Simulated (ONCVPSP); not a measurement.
## Logarithmic derivatives: technetium, ONCV

Tc (Z = 43), optimised norm-conserving Vanderbilt (ONCV), made with ONCVPSP 4.0.1 (PBE, scalar-relativistic). Core [Ar] 3d10, reference 4s2 4p6 4d5 5s2. Waves: 4s+5s: rc 1.70 bohr, ncon 3, nbas 6, qcut 8.6 1/bohr, 2 projectors; 4p: rc 1.95 bohr, ncon 3, nbas 7, qcut 8.1 1/bohr, 1 projector; 4d: rc 2.20 bohr, ncon 4, nbas 9, qcut 6.6 1/bohr, 3 projectors, debl 0.4 Ha; f scattering state at 0.17 Ha: rc 1.80 bohr, ncon 5, nbas 9, qcut 5.8 1/bohr, 2 projectors, debl 2.8 Ha. Local part: polynomial inside 1.20 bohr (lpopt 5, dvloc0 1 Ha). Core correction: Teter function, fcfact 5.25, rcfact 1.45.

The phase is arctan(r·R′/R) of the radial function R(r), unwrapped; energies in Ha, scanned from -4 to 5 Ha. A pole is an energy at which the radial function vanishes at the test radius. The pseudo phase is shifted by a multiple of π to meet the all-electron one at the reference energy, and phase errors are pseudo minus all-electron; the curves can meet again beyond the range given. Levels narrower than the energy grid can be missing from the lists of poles.

| channel | radius (bohr) | reference energy (Ha) | poles, all-electron | poles, pseudo | unbroken range about the reference energy with phases within 0.05 rad | phase error 1 Ha above the reference energy (rad) |
| --- | --- | --- | --- | --- | --- | --- |
| s | 1.73 | -0.19 | -2.29 | -2.29 | the whole range | -0.001 |
| p | 1.97 | -1.67 | -1.39, 4.68 | -1.39, 3.54 | below 0.1 | -0.007 |
| d | 2.24 | -0.24 | 0.16, 4.40 | 0.16, 4.39 | the whole range | +0.000 |
| f | 1.83 | 0.17 | 2.72 | 2.72 | the whole range | -0.000 |

Phases in the f channel:

| E (Ha) | all-electron | pseudo |
| --- | --- | --- |
| -3.98 | 1.354 | 1.354 |
| -3.50 | 1.340 | 1.339 |
| -3.02 | 1.322 | 1.322 |
| -2.54 | 1.300 | 1.300 |
| -2.06 | 1.272 | 1.272 |
| -1.58 | 1.234 | 1.234 |
| -1.10 | 1.180 | 1.180 |
| -0.62 | 1.096 | 1.096 |
| -0.14 | 0.946 | 0.946 |
| 0.34 | 0.621 | 0.621 |
| 0.82 | -0.144 | -0.144 |
| 1.30 | -0.940 | -0.940 |
| 1.78 | -1.291 | -1.291 |
| 2.26 | -1.462 | -1.462 |
| 2.74 | -1.575 | -1.575 |
| 3.22 | -1.675 | -1.675 |
| 3.70 | -1.796 | -1.797 |
| 4.18 | -2.017 | -2.018 |
| 4.66 | -2.674 | -2.688 |

Cost: the ONCVPSP run behind this took 6.4 s of wall time on one thread (processor not recorded).
